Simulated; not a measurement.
The numbers below are computed, except where a source is named.
Problem. These are the eigenvalues of the occupied orbitals of an atom or ion with whole-number occupations (hartree). Level of theory: scalar-relativistic Kohn-Sham, B86b exchange with PBE correlation, spin-polarised, spherical densities, point nucleus (a radial shooting solver on a logarithmic mesh with Libxc functionals).

orbital  eigenvalue
1s up     -5820.447
1s down   -5820.442
2s up     -1145.324
2s down   -1145.321
2p up     -898.9984
2p down   -898.9942
3s up     -301.4713
3s down   -301.4686
3p up     -235.0271
3p down   -235.0242
3d up     -188.9462
3d down   -188.9433
4s up     -83.58036
4s down   -83.57563
4p up     -62.04610
4p down   -62.04116
4d up     -44.47987
4d down   -44.47457
4f up     -27.18168
4f down   -27.17673
5s up     -21.28050
5s down   -21.27055
5p up     -14.30692
5p down   -14.29841
5d up      -8.17464
5d down    -8.16229
6s up      -4.78649
6s down    -4.72429
6p up      -3.07713
6p down    -3.00107
5f up      -2.57599
5f down    -2.54246
7p up      -1.16511

Which element is it, and in what charge state? The configuration may be excited. Open shells, if any, are filled with parallel spins first.

Solution. Z = 104, rutherfordium, charge +4: Rf4+ in [Hg] 5f14 6p4 7p2. The list shows which subshells hold electrons but not how many an open one holds; the 1s level, -5820.4 hartree, gives Z - s = 107.9 by -(Z - s)^2/2, which with screening and relativity narrows Z to a few neighbours, and the depths of the outer levels then fix element, charge and occupations together.

The calculation behind this needed 0.46 s on one thread (processor not recorded).
